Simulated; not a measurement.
Reaction (ligand exchange at a B–Se bond): `C[Se]B(C)F` + HI → `CB(F)I` + `C[SeH]`

Isolated molecules relaxed with PBE0-D4/def2-TZVP; ΔE leaves out vibrations. CCSD(T)/CBS is the MP2 limit (def2-TZVPP, def2-QZVPP) plus CCSD(T) − MP2 in def2-TZVPP, frozen cores. Functionals use def2-TZVPP. B3LYP here is the variant with VWN-RPA as its local correlation; programs differ in this. Elements past krypton have def2 core potentials. For I, Se outer-core shells are correlated without core-valence functions, which leaves a few kJ/mol of doubt a bond. Scalar relativity is left out up to krypton. One conformer a species, not always the lowest.

```tsv
level	ΔE (kJ/mol)	difference from CCSD(T)/CBS
B3LYP-D4	3.7	0.8
r2SCANh-D4	3.0	0.1
r2SCAN0-D4	2.5	-0.4
r2SCAN	2.4	-0.5
PBE0	1.1	-1.8
CCSD/def2-SVP	4.5	1.6
CCSD/def2-TZVPP	4.4	1.5
CCSD(T)/def2-TZVPP	5.2	2.3
HF/CBS(def2)	-6.3	-9.2
MP2/CBS(def2)	-0.6	-3.5
CCSD(T)/CBS	2.9	0
```

(1) What do rigid-rotor, harmonic-oscillator terms from PBE0-D4/def2-TZVP frequencies (298.15 K, 1 bar) make of the CCSD(T)/CBS value? (Best estimate.)

Largest T1 diagnostic among the species: 0.011.

Answers

(1) The program gave: ΔZPE = +3.3 kJ/mol, ΔH = +4.2 kJ/mol, ΔS = 24 J/(mol·K), ΔG = -2.8 kJ/mol. Modes under 50 cm⁻¹ make the entropy rough.

In def2-TZVPP, CCSD(T) changes the Hartree–Fock value by +10.4 kJ/mol (the triples alone add +0.8 kJ/mol) and MP2 changes it by +6.9 kJ/mol. The D4 term adds +3.6 kJ/mol with B3LYP and +2.2 kJ/mol with PBE0; it sums over pairs of atoms, weighted by their polarisabilities, and B3LYP, whose exchange is more repulsive, gets the larger term. Leaving LDA and LC-ωPBE aside and taking each functional with its dispersion term where it has one, the values, not all of them listed here, spread over 4.1 kJ/mol, from B2PLYP to revPBE-D4. LDA lies +6.3 kJ/mol from PBE without D4.

CCSD(T)/CBS has its own doubt, a few kJ/mol and more with outer-core shells, so smaller differences from it don't rank the levels.

Wall times of runs on species here (2 to 11 atoms): revPBE-D4/def2-TZVPP single point (4 runs), 0.3 to 4.1 s each; PBE0-D4/def2-TZVPP single point (4 runs), 0.35 to 6 s each; r2SCAN0-D4/def2-TZVPP single point (4 runs), 0.6 to 9.5 s each; CCSD(T)/def2-SVP single point (4 runs), 0.35 to 19 s each; PBE0-D4/def2-TZVP relaxation (4 runs), 2 s to 2.2 min each; PBE0-D4/def2-TZVP vibrational analysis (4 runs), 3.6 s to 5.4 min each. They ran on 2 to 4 threads (processor not recorded). The program was a development build.
